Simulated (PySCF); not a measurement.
The aim was a calculation of Cl₃Ti (SMILES [Cl][Ti]([Cl])[Cl]), doublet, at a GFN2-xTB geometry (such geometries of metal compounds can be far from the true shape) (the multiplicity is a formal guess) with WB97X/6-31G (PySCF).

Here is a job for PySCF.
```python
from pyscf import gto, scf, dft

mol = gto.Mole()
mol.atom = '''
Ti
Cl 1 2.115581
Cl 1 2.115581 2 115.349791
Cl 1 2.115581 3 115.349791 2 138.477031
'''
mol.basis = '6-31g'
mol.spin = 1
mol.verbose = 4
mol.charge = 1
mol.build()

mf = dft.UKS(mol)
mf.xc = 'wb97x'
mf.kernel()
mf.analyze()
```

Output, abridged:

```
Traceback (most recent call last):
  File "input.py", line 14, in <module>
  File "site-packages/pyscf/gto/mole.py", line 2604, in build
  File "site-packages/pyscf/gto/mole.py", line 2392, in nelec
RuntimeError: Electron number 72 and spin 1 are not consistent
Note mol.spin = 2S = Nalpha - Nbeta, not 2S+1
```

Q: Find the mistake and give the fix.

A: The charge was typed as 1. The program stops before any SCF cycle: `RuntimeError: Electron number 72 and spin 1 are not consistent`. Mend: charge=0.
```diff
 mol.spin = 1
-mol.charge = 1
 mol.build()
```
The mended run converges to -2230.06206 Eh.
